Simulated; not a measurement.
The chlorine ion Cl2+, 15 electrons, occupied as [Ne] 3s2 3p3. Method: Dirac Kohn-Sham, PBE, spin-unpolarised, spherical densities, finite nucleus; open shells are shared between the two j in proportion to 2j + 1; Fermi nuclear charge, rms radius 3.3654 fm; computed with a radial shooting solver on a logarithmic mesh with Libxc functionals.

Spin-orbit splittings of the eigenvalues, e(l+1/2) - e(l-1/2), with zeta = 2 splitting/(2l+1) and mean radii in bohr:

2p: occ. 6; splitting (eV) 1.702; zeta (eV) 1.135; <r> j=l-1/2 0.4047; <r> j=l+1/2 0.4070
3p: occ. 3; splitting (eV) 0.1628; zeta (eV) 0.1085; <r> j=l-1/2 1.598; <r> j=l+1/2 1.604

Timing: the calculation behind this took 0.06 s of wall time on one thread (processor not recorded).
